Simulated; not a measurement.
`[SiH3]O[CH2][SnH3]` + H₂Se → `[SeH][SnH3]` + `CO[SiH3]` at 400 K and 1 bar (ligand exchange at the Sn–C bond).

Program: an electronic-structure code. Geometries: PBE0-D4/def2-TZVP. ΔE: electronic, gas phase. CCSD(T)/CBS adds triple-zeta CCSD(T) − MP2 to the extrapolated MP2 energy (def2 sets, frozen cores). Elements past krypton have def2 core potentials. For Se, Sn outer-core shells are correlated without core-valence functions, which leaves a few kJ/mol of doubt a bond. Scalar relativity is left out up to krypton. Each species was taken in one conformer, which may not be the lowest.

| species | CCSD(T)/CBS energy (Eh) | H − E (kJ/mol) | S (J/(mol·K)) |
| --- | --- | --- | --- |
| `[SiH3]O[CH2][SnH3]` | -621.12734 | 239.0 | 425.8 |
| H₂Se | -2401.89790 | 49.4 | 229.5 |
| `[SeH][SnH3]` | -2617.13827 | 97.4 | 338.5 |
| `CO[SiH3]` | -405.93001 | 201.0 | 323.1 |

H − E and S are ideal-gas, rigid-rotor, harmonic terms from PBE0-D4/def2-TZVP, for one conformer and one mirror image of each species. 1 Eh = 2625.50 kJ/mol, R = 8.31446 J/(mol·K).

Question: By hand: ΔE, ΔH, ΔS and ΔG.

Answer: ΔE = (-2617.13827) + (-405.93001) − (-621.12734) − (-2401.89790) = -0.04304 Eh = -113.0 kJ/mol. Δ(H − E) = 97.4 + 201.0 − 239.0 − 49.4 = 10.0, so ΔH = -103.0 kJ/mol. ΔS = 338.5 + 323.1 − 425.8 − 229.5 = 6.3 J/(mol·K). ΔG = -103.0 − 400 × (6.3)/1000 = -105.5 kJ/mol.

Question: By hand: the equilibrium constant, and the temperature at which ΔG would vanish if ΔH and ΔS stayed fixed.

Answer: log₁₀ K = −ΔG/(RT ln 10) = 13.8. ΔH and −TΔS have one sign here, so there is no such temperature.

The number of gas molecules stays the same, so ΔS is small and ΔH decides. A doubt of 5 kJ/mol in ΔE shifts log₁₀ K by 0.7 here. Other conformers and mirror images would add mixing entropy, several J/(mol·K) or more a flexible species. Modes under 60 cm⁻¹, often nearly free rotors, make the harmonic entropy too high. These are equilibria of isolated gas molecules and say nothing of rates. Largest T1 diagnostic: 0.013 (customary marks: 0.02 for closed shells, 0.045 for open ones).

ΔS is within the doubt of such terms, so its sign, and with it that verdict, could turn.

Wall times of runs on species here (3 to 12 atoms): PBE0-D4/def2-TZVP relaxation (4 runs), 3.7 to 53 s each; PBE0-D4/def2-TZVP vibrational analysis (4 runs), 4.5 s to 2.1 min each. They ran on 2 to 4 threads of AMD EPYC 7R13 or Intel Xeon Platinum 8488C (where recorded). Some hosts were shared, and the program was a development build.
